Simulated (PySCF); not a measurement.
# Lr⁹⁹⁺ (lawrencium, charge +99): Hartree-Fock from Schrödinger to Dirac-Coulomb-Breit

Occupied: 1s1/2, 2s1/2. Hartree-Fock calculated with PySCF 2.14 in an even-tempered Gaussian basis (18 s from 37 bohr⁻², ratio 2.3; 16 p from 44 bohr⁻², ratio 2.3), Gaussian nucleus throughout. NR is non-relativistic, sf-X2C the spin-free one-electron X2C Hamiltonian, X2C adds the bare one-electron spin-orbit term, X2C-SNSO screens it by Boettger's factors, DC is four-component Dirac-Coulomb, and the Gaunt and Breit terms are added at first order (total energies over the DC spinors, levels after relaxing the spinors in that mean field). QED terms are absent. Levels marked empty are virtual spinors of this ion.

| Hamiltonian | E (hartree) |
| --- | --- |
| NR | -13098.1767 |
| sf-X2C | -15843.0376 |
| X2C | -15843.0376 |
| X2C-SNSO | -15843.0376 |
| DC | -15857.1056 |
| DC+Gaunt | -15834.2040 |
| DC+Breit | -15834.7673 |

| level (eV) | NR | sf-X2C | X2C | X2C-SNSO | DC | DC+Gaunt | DC+Breit |
| --- | --- | --- | --- | --- | --- | --- | --- |
| 1s1/2 | -141471.9 | -169166.3 | -169166.3 | -169166.3 | -169494.5 | -168950.5 | -168957.8 |
| 2s1/2 | -34558.6 | -43253.1 | -43253.1 | -43253.1 | -43303.2 | -43230.2 | -43237.8 |
| 2p1/2 (empty) | -33969.8 | -36792.6 | -42493.2 | -42332.0 | -42407.1 | -42278.0 | -42291.7 |
| 2p3/2 (empty) | -33969.8 | -36792.6 | -35029.6 | -35059.9 | -35069.4 | -35011.9 | -35026.3 |
| 3s1/2 (empty) | -15053.4 | -17953.2 | -17953.2 | -17953.2 | -17966.8 | -17947.1 | -17950.2 |

How large are the two-electron picture-change error of X2C and the Breit correction in the total energy?

X2C-1e lies 14.0680 hartree above Dirac-Coulomb; Gaunt adds 22.9016 and the full Breit term 22.3384 hartree.

```
interval (eV)   X2C  X2C-SNSO    DC  DC+Gaunt  DC+Breit
2p3/2 − 2p1/2  7464      7272  7338      7266      7265
```

Weight of the small component: 1s1/2 0.168, 2s1/2 0.0426, 2p1/2 0.0424, 2p3/2 0.0349, 3s1/2 0.0176.

Koopmans' value for the highest occupied level at DC+Breit: 43237.8 eV, against an ionisation energy of 43200 ± 500 eV (theoretical estimate listed by NIST; NIST Atomic Spectra Database, ionization energies); the former lacks relaxation, correlation, QED and recoil.

The whole ladder took 170 s of wall time on 1 thread of Intel(R) Xeon(R) Platinum 8259CL CPU @ 2.50GHz (shared host), launched as `OMP_NUM_THREADS=1 python relrun2.py TASK.json OUT` (a driver that calls PySCF for each Hamiltonian).

Dirac-Coulomb iterations, started from the X2C spinors:

```
with_ssss True, with_gaunt False, with_breit False
light speed = 137.03599967994
init E= -15502.2399488219
cycle= 1 E= -15857.1048923754  delta_E= -355  |g|= 7.81  |ddm|= 0.19
cycle= 2 E= -15857.1056402774  delta_E= -0.000748  |g|= 0.013  |ddm|= 0.00127
cycle= 3 E= -15857.1056402881  delta_E= -1.07e-08  |g|= 3.08e-05  |ddm|= 9.5e-06
```
